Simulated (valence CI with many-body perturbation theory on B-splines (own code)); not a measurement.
Th83+: calculated level list

Computed by valence CI with perturbative core correlation (CI+MBPT): five valence electrons over a frozen Dirac-Fock core [He], radial functions for each j: 9 s, 9 p, 8 d, 6 f, 3 g, 1 h, with the one-electron correlation potential Σ1 (screened to all orders), the two-electron term Σ2, the three-electron term Σ3, Breit, model QED; selected single and double excitations, second order for the rest, scaled by the run's own slope (own B-spline code, finite nucleus).

The last digits are not significant, and no measured levels were compared; by estimate large intervals hold to a few tenths of a per cent, small ones and those within an open d or f shell to about a per cent. Among the levels kept, up to 2700 cm⁻¹ of a level comes from second order outside the variational space, and about a tenth of that is noise between levels of different J, which matters for small intervals.

Levels 1 to 41 of 41, with energies above the lowest level, (2s^2 2p1/2^2 2p3/2) J=3/2. "Leading %" is the weight of the configuration and term that name the level; weights of strongly mixed levels are sums over their largest components and can fall short, so below about 35 % the name and the second component can differ from the true leading terms, or belong to a minority configuration. In the jj column 3d3/2^4 stands for four electrons in 3d with j = 3/2. Lifetimes count E1, E2, E3, M1 and M2 decay at the calculated energies, and are blank where another channel may lead or the interval is too uncertain; long ones can be off by a factor of two.

```tsv
No.	Configuration	Term	J	E (eV)	Leading %	Lifetime	Second component	g	Leading jj
1	2s²2p³	²P°	3/2	0	49		28 % 2s²2p³ ²D°	1.287	2s^2 2p1/2^2 2p3/2 (100 %)
2	2s²2p³	⁴S°	3/2	3537	56	2.57 ps	44 % 2s²2p³ ²D°	1.418	2s^2 2p1/2 2p3/2^2 (100 %)
3	2s²2p³	²D°	5/2	3559	100	14.4 ps		1.141	2s^2 2p1/2 2p3/2^2 (100 %)
4	2s²2p³	²P°	1/2	3634	100	4.80 ps		0.586	2s^2 2p1/2 2p3/2^2 (100 %)
5	2s2p⁴	⁴P	5/2	4017	68	44.7 fs	32 % 2s2p⁴ ²D	1.415	2s 2p1/2^2 2p3/2^2 (100 %)
6	2s2p⁴	²S	1/2	4159	66	13.1 fs	24 % 2s2p⁴ ⁴P	1.945	2s 2p1/2^2 2p3/2^2 (100 %)
7	2s2p⁴	²P	3/2	4160	54	6.83 fs	34 % 2s2p⁴ ²D	1.151	2s 2p1/2^2 2p3/2^2 (100 %)
8	2s²2p³	²P°	3/2	7184	50	839 fs	28 % 2s²2p³ ²D°	1.273	2s^2 2p3/2^3 (99 %)
9	2s2p⁴	⁴P	3/2	7595	87	13.9 fs	9 % 2s2p⁴ ²D	1.577	2s 2p1/2 2p3/2^3 (100 %)
10	2s2p⁴	²D	5/2	7639	68	14.0 fs	32 % 2s2p⁴ ⁴P	1.264	2s 2p1/2 2p3/2^3 (100 %)
11	2s2p⁴	²P	1/2	7734	66	5.71 fs	34 % 2s2p⁴ ⁴P	1.314	2s 2p1/2 2p3/2^3 (100 %)
12	2s2p⁴	²D	3/2	7739	57	5.77 fs	42 % 2s2p⁴ ²P	0.976	2s 2p1/2 2p3/2^3 (100 %)
13	2p⁵	²P°	3/2	8268	99	4.66 fs		1.280	2p1/2^2 2p3/2^3 (99 %)
14	2s2p⁴	⁴P	1/2	11303	42	6.74 fs	34 % 2s2p⁴ ²S	1.888	2s 2p3/2^4 (100 %)
15	2p⁵	²P°	1/2	11848	100	3.47 fs		0.586	2p1/2 2p3/2^4 (100 %)
16	2s²2p²3s	⁴P	1/2	12946	45	1.57 fs	32 % 2s²2p²3s ²S	1.974	2s^2 2p1/2^2 3s (100 %)
17	2s²2p²3p	²P°	1/2	13092	47	105 fs	38 % 2s²2p²3p ⁴D°	0.632	2s^2 2p1/2^2 3p1/2 (100 %)
18	2s²2p²3p	²P°	3/2	14152	36	60.7 fs	19 % 2s²2p²3p ⁴D°	1.312	2s^2 2p1/2^2 3p3/2 (100 %)
19	2s²2p²3d	²D	3/2	14265	44	1.71 fs	32 % 2s²2p²3d ⁴F	0.775	2s^2 2p1/2^2 3d3/2 (100 %)
20	2s²2p²3d	²D	5/2	14526	37	301 as	18 % 2s²2p²3d ⁴D	1.179	2s^2 2p1/2^2 3d5/2 (100 %)
21	2s²2p²3s	⁴P	3/2	16512	88	2.58 fs	10 % 2s²2p²3s ²P	1.636	2s^2 2p1/2 2p3/2 3s (100 %)
22	2s²2p²3s	²P	1/2	16525	67	1.16 fs	33 % 2s²2p²3s ⁴P	1.278	2s^2 2p1/2 2p3/2 3s (100 %)
23	2s²2p²3s	²D	5/2	16530	66	2.30 fs	34 % 2s²2p²3s ⁴P	1.282	2s^2 2p1/2 2p3/2 3s (100 %)
24	2s²2p²3s	²D	3/2	16540	64	1.22 fs	35 % 2s²2p²3s ²P	0.925	2s^2 2p1/2 2p3/2 3s (100 %)
25	2s²2p²3p	⁴P°	1/2	16654	49	166 fs	28 % 2s²2p²3p ⁴D°	1.719	2s^2 2p1/2 2p3/2 3p1/2 (100 %)
26	2s²2p²3p	⁴D°	3/2	16660	54	140 fs	23 % 2s²2p²3p ²D°	1.104	2s^2 2p1/2 2p3/2 3p1/2 (100 %)
27	2s²2p²3p	²F°	5/2	16672	51	113 fs	30 % 2s²2p²3p ²D°	1.016	2s^2 2p1/2 2p3/2 3p1/2 (100 %)
28	2s²2p²3p	²P°	3/2	16736	43	77.4 fs	24 % 2s²2p²3p ²D°	1.280	2s^2 2p1/2 2p3/2 3p1/2 (99 %)
29	2s2p³3s	⁴P°	5/2	16940	49	3.10 fs	24 % 2s2p³3s ⁶S°	1.558	2s 2p1/2^2 2p3/2 3s (100 %)
30	2s2p³3s	²P°	3/2	16979	36	1.33 fs	23 % 2s2p³3s ⁴S°	1.389	2s 2p1/2^2 2p3/2 3s (99 %)
31	2s2p³3s	²P°	1/2	17067	43	1.18 fs	29 % 2s2p³3s ⁴D°	0.818	2s 2p1/2^2 2p3/2 3s (100 %)
32	2s2p³3s	²P°	3/2	17081	40	2.42 fs	20 % 2s2p³3s ⁴S°	1.358	2s 2p1/2^2 2p3/2 3s (100 %)
33	2s2p³3p	²D	5/2	17097	27	817 as	19 % 2s2p³3p ⁴D	1.293	2s 2p1/2^2 2p3/2 3p1/2 (100 %)
34	2s2p³3p	⁴P	3/2	17098	30	2.09 fs	19 % 2s2p³3p ⁶P	1.620	2s 2p1/2^2 2p3/2 3p1/2 (100 %)
35	2s2p³3p	²P	1/2	17213	37	755 as	19 % 2s2p³3p ⁴P	1.258	2s 2p1/2^2 2p3/2 3p1/2 (100 %)
36	2s2p³3p	²D	3/2	17214	36	1.14 fs	20 % 2s2p³3p ⁴F	0.949	2s 2p1/2^2 2p3/2 3p1/2 (100 %)
37	2s²2p²3p	⁴D°	5/2	17703	52	58.3 fs	35 % 2s²2p²3p ⁴P°	1.394	2s^2 2p1/2 2p3/2 3p3/2 (100 %)
38	2s²2p²3p	²P°	1/2	17708	37	52.5 fs	30 % 2s²2p²3p ⁴P°	1.544	2s^2 2p1/2 2p3/2 3p3/2 (100 %)
39	2s²2p²3p	²D°	3/2	17713	53	50.9 fs	18 % 2s²2p²3p ⁴P°	1.086	2s^2 2p1/2 2p3/2 3p3/2 (100 %)
40	2s²2p²3p	²F°	7/2	17718	66	51.2 fs	34 % 2s²2p²3p ⁴D°	1.196	2s^2 2p1/2 2p3/2 3p3/2 (100 %)
41	2s²2p²3p	⁴S°	3/2	17748	34	64.1 fs	28 % 2s²2p²3p ²D°	1.412	2s^2 2p1/2 2p3/2 3p3/2 (100 %)
```

The ionisation energy to 2s²2p² ³P0 of the next ion comes out as 25360 eV (NIST: 25360 ± 190 eV (theoretical)). All 41 levels together are meant to be complete up to 17750 eV.

The calculation behind this took 27 s of wall time on one thread of Intel Xeon Platinum 8559C (Emerald Rapids). The host was shared with other jobs.
